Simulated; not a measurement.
Values are calculated unless marked as measured or tabulated.
Task: Coulomb parameter of the 6d shell of the seaborgium ion Sg2+ in the model configuration [Rn] 5f14 6d3 7s1, as a second difference U = [E(n + 0.5) + E(n - 0.5) - 2 E(n)] / (0.5)^2 with all orbitals relaxed. "Bare": the charge of the atom changes with n. "Screened": the 7s shell takes up the change at fixed total charge, which measures U(6d,6d) + U(7s,7s) - 2 U(6d,7s). Code: a radial shooting solver on a logarithmic mesh with Libxc functionals. Model: Dirac Kohn-Sham, PBE, spin-unpolarised, spherical densities, point nucleus; open shells are shared between the two j in proportion to 2j + 1. Estimate both.

Result: U(bare) = 9.797 eV, U(screened by 7s) = 0.364 eV.

Cost: 5 timed runs behind this needed 0.31 s of wall time each, on one thread of Arm Neoverse N1. The hosts were shared with other jobs.
